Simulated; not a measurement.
Results of a calculation; reference values are marked as such.
Dispersion coefficients C6 (hartree bohr^6) between ground-configuration atoms and ions, from the Casimir-Polder integral (3/pi) of alpha_A(iw) alpha_B(iw). Level of theory: scalar-relativistic Kohn-Sham, LB94 model potential, spin-polarised, spherical densities, finite nucleus; open shells are filled with parallel spins first; Fermi nuclear charge, rms radius of each element as measured or else 0.836 A^(1/3) + 0.57 fm (a radial shooting solver on a logarithmic mesh with Libxc functionals). Response by self-consistent Sternheimer equations with the Hartree and adiabatic LDA kernel, the relativistic mass of each level held fixed and spin-orbit coupling left out. For heavy and open-shell atoms this level of theory can miss by tens of per cent.

C6,K,Ca+,Sc2+,Ti3+,V4+,Cr5+,Mn6+,Fe7+,Co8+
K,1955,,,,,,,,
Ca+,820.0,373.4,,,,,,,
Sc2+,94.50,51.77,13.25,,,,,,
Ti3+,53.95,30.50,8.760,5.938,,,,,
V4+,35.79,20.53,6.269,4.317,3.173,,,,
Cr5+,25.56,14.80,4.699,3.273,2.426,1.866,,,
Mn6+,19.11,11.13,3.636,2.554,1.906,1.474,1.170,,
Fe7+,14.75,8.632,2.881,2.038,1.529,1.188,0.9464,0.7683,
Co8+,11.66,6.851,2.327,1.655,1.248,0.9733,0.7778,0.6332,0.5232

Static polarisabilities (bohr^3): K ([Ar] 4s1) 181.0, Ca+ ([Ar] 4s1) 58.19, Sc2+ ([Ar] 3d1) 4.275, Ti3+ ([Ar] 3d1) 2.260, V4+ ([Ar] 3d1) 1.450, Cr5+ ([Ar] 3d1) 1.016, Mn6+ ([Ar] 3d1) 0.7493, Fe7+ ([Ar] 3d1) 0.5723, Co8+ ([Ar] 3d1) 0.4487. The combination rule 2 Ca Cb / ((alpha_b/alpha_a) Ca + (alpha_a/alpha_b) Cb) gives 7.015 for Ca+-Fe7+, against 8.632 from the integral.

Run times: 9 timed runs behind this took 1.1 s of wall time each, on one thread (processor not recorded).
